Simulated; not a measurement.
Basis sets compared for trans-Cu(tfac)2 (C₁₀H₈CuF₆O₄). Charge 0, multiplicity 2. Geometry PBE-D4/def2-SVP. The program on 2 threads of AMD EPYC 7R13 on a shared host and a share (18 GiB) of an NVIDIA H100 80GB HBM3; times are rough, and most runs start from earlier orbitals.

```xyz
29

C     0.497   -2.825   -0.431
C     0.032   -4.251   -0.242
C     1.713   -2.568   -1.112
C     2.205   -1.271   -1.324
C     3.548   -1.156   -2.088
C    -0.493    2.825    0.438
C    -0.027    4.250    0.251
C    -1.714    2.568    1.111
C    -2.206    1.271    1.321
C    -3.554    1.156    2.076
Cu    0.003    0.000    0.006
F     3.440   -1.717   -3.316
F     4.525   -1.818   -1.423
F     3.927    0.118   -2.237
F    -4.524    1.828    1.412
F    -3.450    1.707    3.309
F    -3.940   -0.117    2.213
O    -0.271   -1.931    0.059
O     1.693   -0.163   -0.972
O     0.281    1.930   -0.042
O    -1.691    0.163    0.975
H    -0.962   -4.375   -0.719
H    -0.111   -4.447    0.840
H     0.737   -4.989   -0.663
H     2.297   -3.416   -1.492
H     0.082    4.457   -0.833
H     0.982    4.366    0.698
H    -0.717    4.988    0.699
H    -2.302    3.416    1.484
```

Single mean-field runs in def2-TZVP are fitted with def2-universal-jkfit. Another isomer (doublet) lies 0.04 eV lower at PBE-D4/def2-SVP; other spin states weren't run for this one.

Binding counts from free atoms (C triplet, Cu doublet, F doublet, O triplet, H doublet) in the same basis, without a counterpoise term.

| level | functions | energy (Eh) | HOMO (eV) | LUMO (eV) | binding per atom (eV) | wall time |
| --- | --- | --- | --- | --- | --- | --- |
| PBE-D4/def2-SVP | 351 | -2923.7080 | -5.37 | -4.43 | 5.01 | 11 s |
| PBE0-D4/def2-SVP | 351 | -2923.7089 | -7.16 | -3.27 | 4.80 | 13 s |

**Question.** Estimate the rows for PBE-D4/def2-TZVP (with forces), PBE0-D4/def2-TZVP.

**Answer.** 
```json
{"level": "PBE-D4/def2-TZVP (with forces)", "functions": "713", "energy (Eh)": "-2925.4413", "HOMO (eV)": "-5.50", "LUMO (eV)": "-4.53", "binding per atom (eV)": "4.87", "wall time": "13 s"}
{"level": "PBE0-D4/def2-TZVP", "functions": "713", "energy (Eh)": "-2925.4302", "HOMO (eV)": "-7.24", "LUMO (eV)": "-3.12", "binding per atom (eV)": "4.68", "wall time": "20 s"}
```
